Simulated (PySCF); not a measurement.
Isomers of C2H7FOSi2. Method: PySCF 2.14.0, PBE0-D3(BJ)/def2-SVP geometry optimisation, gas phase. One conformer each; no zero-point energy, no entropy. No frequencies were run at this level. Point groups hold within 0.08 Å.

Question: Order them by energy at this level, lowest first, and give relative energies in kJ/mol.
A. `[OH:1][Si@H:2]1[CH2:3][Si@@H:4]([F:5])[CH2:6]1` with H–O1–Si2–C3 -49°, O1–Si2–C3–Si4 96°, Si2–C3–Si4–F5 -90°, C3–Si4–C6–Si2 -20°, O1–Si2–C6–Si4 -96°
B. `[OH:1][Si@H:2]1[CH2:3][Si@H:4]([F:5])[CH2:6]1` with H–O1–Si2–C3 177°
C. `[F:1]/[CH:2]=[CH:3]/[SiH2:4][O:5][SiH3:6]` with C2–C3–Si4–O5 2°, C3–Si4–O5–Si6 133°
D. `[F:1][Si@H:2]1[CH2:3][CH2:4][SiH2:5][O:6]1` with F1–Si2–C3–C4 88°, Si2–C3–C4–Si5 33°, C3–C4–Si5–O6 -26°, C4–Si5–O6–Si2 7°

Answer: D (0.0), A (97.3), B (97.7), C (303.4).

As drawn, the lowest has an Si–F bond, which the highest lacks; the highest has a C=C bond outside aromatic rings, which the lowest lacks. Neighbours about 10 kJ/mol apart or less (O[Si@H]1C[Si@@H](F)C1 and O[Si@H]1C[Si@H](F)C1) can change places with a better method, another conformer or zero-point energy. O[Si@H]1C[Si@@H](F)C1 and O[Si@H]1C[Si@H](F)C1 are stereoisomers, 0.4 kJ/mol apart in the conformers taken.

```
               SMILES      E (Eh)  E rel (kJ/mol)  dipole (D)  point group      A, B, C (MHz)
   F[Si@H]1CC[SiH2]O1  -833.74855             0.0        2.50           C1   3874, 1926, 1562
O[Si@H]1C[Si@@H](F)C1  -833.71148            97.3        1.53           Cs   3553, 1846, 1691
 O[Si@H]1C[Si@H](F)C1  -833.71133            97.7        2.23            –   5468, 1405, 1297
  F/C=C/[SiH2]O[SiH3]  -833.63301           303.4        0.91           C1  4079, 1011, 831.7
```

Q: How do the relative energies change in single points at PBE0/pcSseg-1 (no added dispersion term) on the same geometries?

A: 
| SMILES | PBE0-D3(BJ)/def2-SVP (kJ/mol) | PBE0/pcSseg-1 (kJ/mol) | shift |
| --- | --- | --- | --- |
| F[Si@H]1CC[SiH2]O1 | 0.0 | 0.0 | 0.0 |
| O[Si@H]1C[Si@@H](F)C1 | 97.3 | 93.3 | -4.0 |
| O[Si@H]1C[Si@H](F)C1 | 97.7 | 92.5 | -5.2 |
| F/C=C/[SiH2]O[SiH3] | 303.4 | 300.9 | -2.5 |

Each column counts from its own lowest isomer. The lowest isomer stays, but the order above it changes; the largest shift is 5.2 kJ/mol.

Wall times with 13 atoms in the input: PBE0/pcSseg-1 NMR shielding (4 runs), 12 to 16 s each; PBE0-D3(BJ)/def2-SVP geometry optimisation (4 runs), 33 s to 2 min each. They ran on one thread of Arm Neoverse V1 or Arm Neoverse V2. The times give a sense of scale, and aren't a controlled comparison. The hosts were shared, so the times are rough.
